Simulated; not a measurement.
The numbers below are computed, except where a source is named.
Species: Mc10+. Configuration: [Rn] 5f13 6d6 (not the ground configuration).

Code: a radial shooting solver on a logarithmic mesh with Libxc functionals. Model: non-relativistic Kohn-Sham, PBE, spin-polarised, spherical densities, point nucleus; open shells are filled with parallel spins first (spin-orbit coupling, left out, can overturn this in heavy ions); relativity is left out, which matters for an element this heavy.

Energy parts (hartree):
| part | energy |
|---|---|
| total | -43559.2683 |
| kinetic | 43552.7297 |
| electron-nucleus | -102563.9108 |
| Hartree | 16071.6777 |
| exchange-correlation | -619.7649 |

Orbitals (lengths in bohr, moments of r in powers of bohr):
orbital  occ.  eigenvalue (hartree)      <r>
1s up       1             -5873.466  0.01313
1s down     1             -5873.465  0.01313
2s up       1             -1071.231  0.05451
2s down     1             -1071.216  0.05451
2p up       3             -1044.052  0.04585
2p down     3             -1044.040  0.04585
3s up       1             -295.8226   0.1335
3s down     1             -295.8007   0.1335
3p up       3             -281.8660   0.1259
3p down     3             -281.8457   0.1259
3d up       5             -255.7682   0.1082
3d down     5             -255.7483   0.1082
4s up       1             -89.13502   0.2742
4s down     1             -89.12061   0.2742
4p up       3             -82.19859   0.2709
4p down     3             -82.18336   0.2708
4d up       5             -69.14473   0.2615
4d down     5             -69.12679   0.2615
4f up       7             -50.72440   0.2397
4f down     7             -50.70283   0.2397
5s up       1             -26.85263   0.5299
5s down     1             -26.79878   0.5299
5p up       3             -23.75543   0.5405
5p down     3             -23.70140   0.5405
5d up       5             -18.09286   0.5647
5d down     5             -18.03746   0.5645
5f up       7             -10.72564   0.6213
5f down     6             -10.66497   0.6201
6s up       1              -8.99493    1.046
6s down     1              -8.86772    1.043
6p up       3              -7.84746    1.103
6p down     3              -7.71506    1.101
6d up       5              -5.89234    1.248
6d down     1              -5.75651    1.251

The highest occupied level is 6d down at -156.64 eV. The spin density at the nucleus is -4.732 e/bohr^3 (1s -0.107, 2s -0.564, 3s -0.724, 4s -0.493, 5s 0.782, 6s -3.625). Virial ratio -V/T = 2.00015. Summed over all electrons, <r^2> = 35.52 bohr^2, which gives a Langevin (diamagnetic) susceptibility term of -28.1 x 10^-6 cm^3/mol. Spin moment in Bohr magnetons: 5.

Cost: the run behind this took 0.25 s of wall time on one thread (processor not recorded).
